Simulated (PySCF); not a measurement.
The aim was a calculation of H3Cl2SbSi (SMILES [SiH3][Sb]([Cl])[Cl]), singlet, geometry from GFN2-xTB, with CASSCF(4,5)/STO-3G (PySCF; all electrons, no relativity).

Here is a job for PySCF.
```python
from pyscf import gto, scf, mcscf
import numpy

mol = gto.Mole()
mol.atom = '''
    Sb   -0.113744    0.013861    0.661616
    Cl   -1.445236   -1.360986   -0.744962
    Cl   -0.371448    1.987095   -0.635099
    Si    2.082829   -0.645014   -0.569803
    H     3.121794    0.301814   -0.172195
    H     1.938173   -0.643311   -2.020070
    H     2.464996   -1.979060   -0.111901
'''
mol.basis = 'sto-3g'
mol.charge = 0
mol.spin = 0
mol.verbose = 4
mol.build()

mf = scf.RHF(mol)
mf.kernel()
mc = mcscf.CASSCF(mf, 5, 4)
mc.fix_spin_(ss=0.0)
mc.max_cycle_macro = 1
mc.kernel()
occ = numpy.linalg.eigvalsh(mc.fcisolver.make_rdm1(mc.ci, mc.ncas, mc.nelecas))[::-1]
ss = mc.fcisolver.spin_square(mc.ci, mc.ncas, mc.nelecas)[0]
print('natural occupations', occ.round(4), ' <S^2>', round(ss, 4))
```

Output, abridged:

```
******** <class 'pyscf.mcscf.mc1step.CASSCF'> ********
CAS (2e+2e, 5o), ncore = 49, nvir = 3
max_cycle_macro = 1
max_cycle_micro = 4
conv_tol = 1e-07
conv_tol_grad = None
orbital rotation max_stepsize = 0.02
orbital rotation threshold for CI restart = 0.01
augmented hessian ah_max_cycle = 30
augmented hessian ah_conv_tol = 1e-12
augmented hessian ah_linear dependence = 1e-14
augmented hessian ah_level shift = 1e-08
augmented hessian ah_start_tol = 2.5
augmented hessian ah_start_cycle = 3
augmented hessian ah_grad_trust_region = 3
kf_trust_region = 3
kf_interval = 4
ci_response_space = 4
ci_grad_trust_region = 3
with_dep4 0
natorb = False
canonicalization = True
sorting_mo_energy = False
ao2mo_level = 2
internal_rotation = False
******** <class 'pyscf.fci.addons.SpinPenaltyFCISolver'> ********
max. cycles = 50
conv_tol = 1e-08
davidson only = True
linear dependence = 1e-12
level shift = 0.001
max iter space = 12
nroots = 1
pspace_size = 400
spin = None
CASCI E = -7448.01284325046  S^2 = 0.0000000
Set conv_tol_grad to 0.000316228
macro iter   1 ( 21 JK    4 micro), CASSCF E = -7448.01784022142  dE = -4.99697096e-03  S^2 = 0.0000000
               |grad[o]|=0.0119  |grad[c]|=0.0156  |ddm|=0.0182  |maxRot[o]|= 0.29
1-step CASSCF not converged,   1 macro ( 21 JK   4 micro) steps
CASSCF canonicalization
Density matrix diagonal elements [1.98002804 1.97464774 0.01772118 0.01225295 0.01535009]
CASSCF energy = -7448.01784022142
CASCI E = -7448.01784022142  E(CI) = -3.01633540383591  S^2 = 0.0000000
natural occupations [1.9805 1.9746 0.0222 0.0177 0.0049]  <S^2> 0.0
```

Question: Diagnose this run.

Answer: max_cycle_macro is too small. The run doesn't converge: `1-step CASSCF not converged,   1 macro ( 21 JK   4 micro) steps`. Mend: leave the default.
```diff
 mc.fix_spin_(ss=0.0)
-mc.max_cycle_macro = 1
 mc.kernel()
```
The mended run converges to -7448.02369 Eh.
